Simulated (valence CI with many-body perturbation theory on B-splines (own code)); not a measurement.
Rf XC: calculated level list

Level of theory: valence CI with perturbative core correlation (CI+MBPT): five valence electrons over a frozen Dirac-Fock core [Ne], radial functions for each j: 11 s, 11 p, 10 d, 8 f, 5 g, 2 h, with the one-electron correlation potential Σ1 (screened to all orders), the two-electron term Σ2, the three-electron term Σ3, Breit, model QED; selected single and double excitations, second order for the rest, scaled by the run's own slope (own B-spline code, finite nucleus).

The last digits are not significant, and no measured levels were compared; by estimate large intervals hold to a few tenths of a per cent, small ones and those within an open d or f shell to about a per cent. Among the levels kept, up to 3600 cm⁻¹ of a level comes from second order outside the variational space, and about a tenth of that is noise between levels of different J, which matters for small intervals.

Levels 91 to 135 of 176, with energies above the lowest level, (3s^2 3p1/2^2 3p3/2) J=3/2. "Leading %" is the weight of the configuration and term that name the level; weights of strongly mixed levels are sums over their largest components and can fall short. In the jj column 3d3/2^4 stands for four electrons in 3d with j = 3/2.

| No. | Configuration | Term | J | E (× 10³ cm⁻¹) | Leading % | g | Second component | Leading jj |
| --- | --- | --- | --- | --- | --- | --- | --- | --- |
| 91 | 3s 3p3 3d | 4D° | 5/2 | 37225 | 23 | 1.236 | 17 % 3s 3p3 3d 4P° | 3s 3p1/2 3p3/2^2 3d3/2 (94 %) |
| 92 | 3s 3p3 3d | 4F° | 3/2 | 37352 | 37 | 0.816 | 16 % 3s 3p3 3d 2D° | 3s 3p1/2 3p3/2^2 3d3/2 (92 %) |
| 93 | 3s 3p3 3d | 2G° | 7/2 | 37385 | 54 | 1.056 | 13 % 3s 3p3 3d 4D° | 3s 3p1/2 3p3/2^2 3d3/2 (97 %) |
| 94 | 3s 3p3 3d | 2F° | 5/2 | 37400 | 28 | 1.050 | 19 % 3s 3p3 3d 2D° | 3s 3p1/2 3p3/2^2 3d3/2 (99 %) |
| 95 | 3s 3p3 3d | 4P° | 3/2 | 37406 | 27 | 1.374 | 15 % 3s 3p3 3d 4S° | 3s 3p1/2 3p3/2^2 3d3/2 (84 %) |
| 96 | 3s 3p3 3d | 2F° | 5/2 | 37428 | 33 | 1.002 | 21 % 3s 3p3 3d 2D° | 3s 3p1/2 3p3/2^2 3d3/2 (92 %) |
| 97 | 3s2 3p2 3d | 2F | 7/2 | 37611 | 50 | 1.226 | 39 % 3s2 3p2 3d 4D | 3s^2 3p3/2^2 3d5/2 (99 %) |
| 98 | 3s 3p3 3d | 2D° | 5/2 | 37613 | 12 | 1.003 | 10 % 3s 3p3 3d 4D° | 3s 3p1/2 3p3/2^2 3d3/2 (66 %) |
| 99 | 3s2 3p2 3d | 4F | 9/2 | 37625 | 65 | 1.230 | 34 % 3s2 3p2 3d 2G | 3s^2 3p3/2^2 3d5/2 (99 %) |
| 100 | 3s 3p3 3d | 2P° | 3/2 | 37670 | 14 | 1.191 | 11 % 3s 3p3 3d 4D° | 3s 3p1/2 3p3/2^2 3d3/2 (70 %) |
| 101 | 3s 3p3 3d | 4D° | 1/2 | 37719 | 52 | 0.354 | 31 % 3s 3p3 3d 2P° | 3s 3p1/2 3p3/2^2 3d3/2 (89 %) |
| 102 | 3p5 | 2P° | 3/2 | 37734 | 18 | 1.039 | 12 % 3s2 3p 3d2 4D° | 3s^2 3p3/2 3d3/2^2 (41 %) |
| 103 | 3s2 3p2 3d | 2P | 1/2 | 37770 | 63 | 1.052 | 22 % 3s2 3p2 3d 2S | 3s^2 3p3/2^2 3d5/2 (99 %) |
| 104 | 3s 3p3 3d | 2P° | 1/2 | 37775 | 32 | 1.154 | 16 % 3s 3p3 3d 2S° | 3s 3p1/2 3p3/2^2 3d3/2 (85 %) |
| 105 | 3s2 3p2 3d | 2D | 5/2 | 38004 | 73 | 1.185 | 18 % 3s2 3p2 3d 4D | 3s^2 3p3/2^2 3d5/2 (99 %) |
| 106 | 3s2 3p 3d2 | 2G° | 7/2 | 38004 | 29 | 1.009 | 22 % 3s2 3p 3d2 2F° | 3s^2 3p3/2 3d3/2^2 (80 %) |
| 107 | 3s2 3p2 3d | 2P | 3/2 | 38118 | 45 | 1.189 | 24 % 3s2 3p2 3d 2D | 3s^2 3p3/2^2 3d5/2 (98 %) |
| 108 | 3s2 3p 3d2 | 4F° | 5/2 | 38167 | 16 | 0.996 | 14 % 3s 3p3 3d 2F° | 3s^2 3p3/2 3d3/2^2 (51 %) |
| 109 | 3s2 3p2 3d | 2D | 5/2 | 38176 | 51 | 1.190 | 23 % 3s2 3p2 3d 4P | 3s^2 3p3/2^2 3d5/2 (98 %) |
| 110 | 3s2 3p 3d2 | 4D° | 1/2 | 38196 | 36 | 0.522 | 14 % 3s2 3p 3d2 2P° | 3s^2 3p3/2 3d3/2^2 (51 %) |
| 111 | 3s2 3p 3d2 | 4D° | 3/2 | 38256 | 12 | 1.075 | 11 % 3s2 3p 3d2 4F° | 3s^2 3p3/2 3d3/2^2 (55 %) |
| 112 | 3s2 3p 3d2 | 2P° | 3/2 | 38458 | 18 | 1.243 | 15 % 3s 3p3 3d 2D° | 3s^2 3p3/2 3d3/2^2 (52 %) |
| 113 | 3s 3p2 3d2 | 6F | 3/2 | 39377 | 17 | 0.893 | 15 % 3s 3p2 3d2 4D | 3s 3p1/2 3p3/2 3d3/2^2 (78 %) |
| 114 | 3s 3p2 3d2 | 6F | 1/2 | 39492 | 48 | -0.058 | 32 % 3s 3p2 3d2 4D | 3s 3p1/2 3p3/2 3d3/2^2 (94 %) |
| 115 | 3s 3p2 3d2 | 6G | 5/2 | 39534 | 23 | 0.990 | 12 % 3s 3p2 3d2 4F | 3s 3p1/2 3p3/2 3d3/2^2 (90 %) |
| 116 | 3s 3p2 3d2 | 4G | 7/2 | 39688 | 23 | 1.018 | 19 % 3s 3p2 3d2 6G | 3s 3p1/2 3p3/2 3d3/2^2 (98 %) |
| 117 | 3s 3p3 3d | 6D° | 9/2 | 39705 | 45 | 1.346 | 25 % 3s 3p3 3d 4G° | 3s 3p1/2 3p3/2^2 3d5/2 (96 %) |
| 118 | 3s 3p3 3d | 4D° | 7/2 | 39755 | 45 | 1.359 | 25 % 3s 3p3 3d 6D° | 3s 3p1/2 3p3/2^2 3d5/2 (95 %) |
| 119 | 3p4 3d | 4D | 3/2 | 39805 | 14 | 1.080 | 10 % 3s 3p2 3d2 6F | 3s 3p1/2 3p3/2 3d3/2^2 (54 %) |
| 120 | 3s 3p2 3d2 | 2G | 9/2 | 39851 | 27 | 1.079 | 19 % 3s 3p2 3d2 2H | 3s 3p1/2 3p3/2 3d3/2^2 (99 %) |
| 121 | 3p4 3d | 2F | 7/2 | 39861 | 22 | 1.066 | 20 % 3p4 3d 2G | 3p1/2^2 3p3/2^2 3d3/2 (64 %) |
| 122 | 3p4 3d | 4P | 1/2 | 39889 | 34 | 1.620 | 14 % 3p4 3d 2P | 3p1/2^2 3p3/2^2 3d3/2 (64 %) |
| 123 | 3p4 3d | 4D | 5/2 | 39954 | 22 | 1.062 | 17 % 3p4 3d 2F | 3p1/2^2 3p3/2^2 3d3/2 (69 %) |
| 124 | 3s 3p3 3d | 4G° | 11/2 | 40001 | 97 | 1.240 |  | 3s 3p1/2 3p3/2^2 3d5/2 (97 %) |
| 125 | 3s 3p3 3d | 4F° | 9/2 | 40023 | 60 | 1.235 | 29 % 3s 3p3 3d 2G° | 3s 3p1/2 3p3/2^2 3d5/2 (96 %) |
| 126 | 3p4 3d | 2D | 3/2 | 40027 | 20 | 0.858 | 16 % 3s 3p2 3d2 4F | 3s 3p1/2 3p3/2 3d3/2^2 (64 %) |
| 127 | 3s 3p3 3d | 4D° | 1/2 | 40033 | 40 | 0.953 | 22 % 3s 3p3 3d 2P° | 3s 3p1/2 3p3/2^2 3d5/2 (89 %) |
| 128 | 3s 3p2 3d2 | 4P | 3/2 | 40180 | 15 | 1.188 | 11 % 3s 3p2 3d2 6D | 3s 3p1/2 3p3/2 3d3/2^2 (82 %) |
| 129 | 3s 3p2 3d2 | 4G | 5/2 | 40183 | 26 | 0.924 | 20 % 3s 3p2 3d2 2F | 3s 3p1/2 3p3/2 3d3/2^2 (94 %) |
| 130 | 3s 3p3 3d | 4D° | 5/2 | 40191 | 35 | 1.338 | 15 % 3s 3p3 3d 4P° | 3s 3p1/2 3p3/2^2 3d5/2 (92 %) |
| 131 | 3s 3p2 3d2 | 2G | 7/2 | 40244 | 26 | 0.947 | 23 % 3s 3p2 3d2 4H | 3s 3p1/2 3p3/2 3d3/2^2 (95 %) |
| 132 | 3s 3p3 3d | 4D° | 3/2 | 40275 | 35 | 1.202 | 22 % 3s 3p3 3d 2D° | 3s 3p1/2 3p3/2^2 3d5/2 (96 %) |
| 133 | 3s 3p3 3d | 2S° | 1/2 | 40280 | 43 | 1.467 | 32 % 3s 3p3 3d 2P° | 3s 3p1/2 3p3/2^2 3d5/2 (95 %) |
| 134 | 3s 3p3 3d | 2F° | 7/2 | 40283 | 47 | 1.119 | 13 % 3s 3p3 3d 4D° | 3s 3p1/2 3p3/2^2 3d5/2 (80 %) |
| 135 | 3s 3p3 3d | 4D° | 5/2 | 40288 | 29 | 1.300 | 18 % 3s 3p3 3d 4P° | 3s 3p1/2 3p3/2^2 3d5/2 (85 %) |

A run of the calculation behind this took 2.4 min of wall time on one thread of Arm Neoverse V2. The host was shared with other jobs.
